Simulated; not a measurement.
The numbers below are computed, except where a source is named.
Exchange energies: the exact (Fock) value of the Kohn-Sham orbitals and density-functional approximations, in hartree. Species: Rn [Rn]; H 1s1; Mn [Ar] 3d5 4s2; Tm67+ [He]; As [Ar] 3d10 4s2 4p3. Level of theory: non-relativistic Kohn-Sham, exchange-only PBE, spin-polarised, spherical densities, point nucleus (a radial shooting solver on a logarithmic mesh with Libxc functionals). Every spin shell is full or empty, so the densities are truly spherical. Functionals are evaluated on that one density, not self-consistently.

functional,Rn,H,Mn,Tm67+,As
exact,-387.297,-0.305509,-50.8406,-42.8902,-81.3416
LDA,-372.89,-0.26281,-47.582,-36.792,-76.780
B88,-387.38,-0.30438,-50.970,-42.524,-81.502
PBE,-385.83,-0.30082,-50.718,-42.001,-81.111
PBEsol,-380.38,-0.28746,-49.443,-40.180,-79.330
PW91,-387.31,-0.30175,-50.939,-42.129,-81.466
PW86,-385.55,-0.30635,-51.100,-42.746,-81.526
WC,-384.82,-0.29460,-50.326,-41.164,-80.627
AM05,-373.59,-0.27268,-47.917,-38.168,-77.171
B86b,-387.12,-0.30374,-50.997,-42.408,-81.511
G96,-388.96,-0.30551,-51.055,-42.722,-81.700
TPSS,-385.43,-0.30640,-50.978,-42.895,-81.389

Time and hardware: 5 timed runs behind this took 0.09 to 0.42 s of wall time each (median 0.23 s), on one thread (processor not recorded).
